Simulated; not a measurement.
Consider the ligand exchange at a B–C bond: `BC1C=CN1` + orthosilicic acid → `BO[Si](O)(O)O` + `C1=CNC1`.

Program: an electronic-structure code. Geometries: PBE0-D4/def2-TZVP. ΔE: electronic, gas phase. CCSD(T)/CBS is the MP2 limit (def2-TZVPP, def2-QZVPP) plus CCSD(T) − MP2 in def2-TZVPP, frozen cores. This one scheme is used for every species. DFT in def2-TZVPP. B3LYP here is the variant with VWN-RPA as its local correlation; programs differ in this. HSE06 is defined as in plane-wave codes. Each species was taken in one conformer, which may not be the lowest.

```json
{"level": "revPBE-D4", "ΔE (kcal/mol)": "-18.9", "difference from CCSD(T)/CBS": "4.8"}
{"level": "BHLYP-D4", "ΔE (kcal/mol)": "-27.9", "difference from CCSD(T)/CBS": "-4.2"}
{"level": "ωB97M-V", "ΔE (kcal/mol)": "-22.9", "difference from CCSD(T)/CBS": "0.8"}
{"level": "revPBE", "ΔE (kcal/mol)": "-19.9", "difference from CCSD(T)/CBS": "3.8"}
{"level": "r2SCAN", "ΔE (kcal/mol)": "-20.5", "difference from CCSD(T)/CBS": "3.2"}
{"level": "B3LYP", "ΔE (kcal/mol)": "-25.4", "difference from CCSD(T)/CBS": "-1.7"}
{"level": "HSE06", "ΔE (kcal/mol)": "-20.2", "difference from CCSD(T)/CBS": "3.5"}
{"level": "CAM-B3LYP", "ΔE (kcal/mol)": "-25.9", "difference from CCSD(T)/CBS": "-2.2"}
{"level": "RPA@PBE/def2-TZVPP", "ΔE (kcal/mol)": "-24.4", "difference from CCSD(T)/CBS": "-0.7"}
{"level": "CCSD/def2-SVP", "ΔE (kcal/mol)": "-29.1", "difference from CCSD(T)/CBS": "-5.4"}
{"level": "CCSD(T)/def2-SVP", "ΔE (kcal/mol)": "-27.6", "difference from CCSD(T)/CBS": "-3.9"}
{"level": "MP2/def2-TZVPP", "ΔE (kcal/mol)": "-20.8", "difference from CCSD(T)/CBS": "2.9"}
{"level": "SCS-MP2/def2-TZVPP", "ΔE (kcal/mol)": "-24.5", "difference from CCSD(T)/CBS": "-0.8"}
{"level": "CCSD/def2-TZVPP", "ΔE (kcal/mol)": "-26.0", "difference from CCSD(T)/CBS": "-2.3"}
{"level": "HF/def2-QZVPP", "ΔE (kcal/mol)": "-35.1", "difference from CCSD(T)/CBS": "-11.4"}
{"level": "MP2/CBS(def2)", "ΔE (kcal/mol)": "-20.6", "difference from CCSD(T)/CBS": "3.1"}
{"level": "CCSD(T)/CBS", "ΔE (kcal/mol)": "-23.7", "difference from CCSD(T)/CBS": "0"}
```

Largest T1 diagnostic among the species: 0.015.

From r2SCAN to r2SCAN0 (25 % exact exchange), in def2-TZVPP and without D4, ΔE moves by −1.1 kcal/mol. In def2-TZVPP, CCSD(T) changes the Hartree–Fock value by +10.8 kcal/mol (the triples alone add +2.0 kcal/mol) and MP2 changes it by +13.9 kcal/mol. Leaving LDA and LC-ωPBE aside and taking each functional with its dispersion term where it has one, the values, not all of them listed here, spread over 9.5 kcal/mol, from BHLYP-D4 to PBE-D4. LDA lies +3.9 kcal/mol from PBE without D4.

CCSD(T)/CBS has its own doubt, a few kJ/mol and more with outer-core shells, so smaller differences from it don't rank the levels.

Wall times of runs on species here (9 to 11 atoms): revPBE-D4/def2-TZVPP single point (4 runs), 2.3 to 3.4 s each on 2 to 4 threads; PBE-D4/def2-TZVPP single point (4 runs), 2.8 to 4.8 s each on 2 to 4 threads; CCSD(T)/def2-SVP single point (4 runs), 4.6 to 9 s each on 2 to 4 threads; wB97M-V/def2-TZVPP single point (4 runs), 12 to 16 s each on 2 to 4 threads; PBE0-D4/def2-TZVP relaxation (4 runs), 33 to 77 s each on 2 to 4 threads; CCSD(T)/def2-TZVPP single point (4 runs), 10 s to 5 min each on 2 to 4 threads, plus one NVIDIA H100 GPU for one of the runs. They ran on various Arm Neoverse and Intel Xeon processors (where recorded). Some hosts and some GPUs were shared with other jobs. The program was a development build.
